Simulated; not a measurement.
Reactions of CH7FOSSi2 (`CO[SiH2]S[SiH2]F`).

Computed with an electronic-structure code on PBE0-D4/def2-TZVP structures; ΔE is electronic, products minus reactants. CBS: MP2 limit from def2 TZ/QZ plus the TZ coupled-cluster correction, frozen cores. This one scheme is used for every species. Functionals use def2-TZVPP. For Br, Ge, Se outer-core shells are correlated without core-valence functions, which leaves a few kJ/mol of doubt a bond. Scalar relativity is left out up to krypton. One conformer a species, not always the lowest.

```
                                                                                  reaction  CCSD/CBS(def2) (kJ/mol)  r2SCAN-D4 (kJ/mol)  PBE-D4 (kJ/mol)  CCSD(T)/CBS(def2) (kJ/mol)
                     `CO[SiH2]S[SiH2]F` + `N[SiH](F)F` → `F[SiH2]N[SiH](F)F` + `CO[SiH2]S`                       -6                   1                6                          -4
                              `CO[SiH2]S[SiH2]F` + `B[SeH]` → `B[Se][SiH2]F` + `CO[SiH2]S`                       12                  18               16                          13
                       `CO[SiH2]S[SiH2]F` + `CO[SiH2]N` → `CO[SiH2]N[SiH2]F` + `CO[SiH2]S`                       -8                   0                6                          -5
                                   `CO[SiH2]S[SiH2]F` + `NBO` → `NBO[SiH2]F` + `CO[SiH2]S`                      -47                 -38              -26                         -42
                         `CO[SiH2]S[SiH2]F` + `C[SiH2]F` → `F[SiH2]C[SiH2]F` + `CO[SiH2]S`                       61                  67               67                          63
`CO[SiH2]S[SiH2]F` + `[CH3][GeH]([OH])[SeH]` → `C[O][GeH]([CH3])[SeH]` + `O[SiH2]S[SiH2]F`                       -1                  -1               -2                          -2
                 `CO[SiH2]S[SiH2]F` + `[SiH3][SiH3]` → `CO[SiH2][SiH3]` + `F[SiH2]S[SiH3]`                       16                  20               18                          18
                   `CO[SiH2]S[SiH2]F` + `OC([SiH3])S` → `CSC(O)[SiH3]` + `O[SiH2]S[SiH2]F`                      -60                 -61              -61                         -62
                  `CO[SiH2]S[SiH2]F` + `FC(Cl)(Br)Br` → `CO[SiH2]S[SiH](F)F` + `ClC(Br)Br`                     -251                -231             -218                        -246
            `CO[SiH2]S[SiH2]F` + `[BH2][GeH2][OH]` → `[BH2][GeH2][O][SiH2]F` + `CO[SiH2]S`                      -61                 -51              -38                         -56
```

Largest T1 diagnostic: 0.013, for `B[SeH]`.

Wall times of runs on species here (5 to 14 atoms): PBE-D4/def2-TZVPP single point (25 runs), 0.95 to 12 s each on 2 to 4 threads, plus one NVIDIA H100 GPU for 4 of the runs; r2SCAN-D4/def2-TZVPP single point (25 runs), 1.6 to 13 s each on 2 to 4 threads, plus one NVIDIA H100 GPU for 4 of the runs; PBE0-D4/def2-TZVP relaxation (25 runs), 6 s to 2 min each on 2 to 4 threads, plus one NVIDIA H100 GPU for 6 of the runs; PBE0-D4/def2-TZVP vibrational analysis (15 runs), 20 s to 8.5 min each on 2 to 4 threads, plus one NVIDIA H100 GPU for one of the runs. They ran on various AMD EPYC, Arm Neoverse and Intel Xeon processors (where recorded). Some hosts and some GPUs were shared with other jobs. The program was a development build.
